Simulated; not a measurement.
CH3ClMoOS2 (`C[O][Mo](=[S])(=[S])[Cl]`). Charge 0, multiplicity 1. Mo takes the def2 core potential. Geometry: relaxed with PBE0-D4/def2-TZVP. It is one conformer, not always the lowest.

```xyz
9

C    -0.988    1.258    0.211
O    -0.041    0.294    0.600
Mo    0.911   -1.097   -0.092
S     2.962   -0.732    0.158
S     0.495   -1.215   -2.141
Cl    0.355   -3.034    0.902
H    -1.360    1.047   -0.795
H    -0.519    2.245    0.235
H    -1.816    1.235    0.922
```

Task: What is the dipole moment at ωB97M-V/def2-TZVPP? (Estimate.)

Result: Computed: 3.20 D, with components (-2.16, 2.35, 0.14) D in this frame, pointing from negative to positive charge.

Task: And with PBE, r2SCAN, B3LYP? (Estimate.)

Result: The calculation gave: PBE 3.38 D, r2SCAN 3.45 D, B3LYP 3.28 D.

Task: Give the Mulliken charges with ωB97M-V, PBE, B3LYP in def2-TZVPP. (Estimate.)

Result: The calculation gave: 
```
atom  ωB97M-V    PBE  B3LYP
  C1    -0.13  -0.10  -0.08
  O2    -0.44  -0.38  -0.46
 Mo3     0.86   0.96   1.06
  S4    -0.23  -0.30  -0.30
  S5    -0.21  -0.28  -0.28
 Cl6    -0.24  -0.25  -0.28
  H7     0.12   0.10   0.11
  H8     0.14   0.12   0.12
  H9     0.14   0.12   0.12
```

B3LYP here is the variant with VWN-RPA as its local correlation; programs differ in this.

Wall times of runs on this molecule (9 atoms): PBE0-D4/def2-TZVPP single point, 2.5 s; B97M-V/def2-TZVPP single point, 5.5 s; wB97M-V/def2-TZVPP single point, 8 s; PBE0-D4/def2-TZVP relaxation, 91 s; PBE0-D4/def2-TZVP vibrational analysis, 1.8 min. They ran on 4 threads of AMD EPYC 9R45. The hosts were shared with other jobs. The program was a development build.
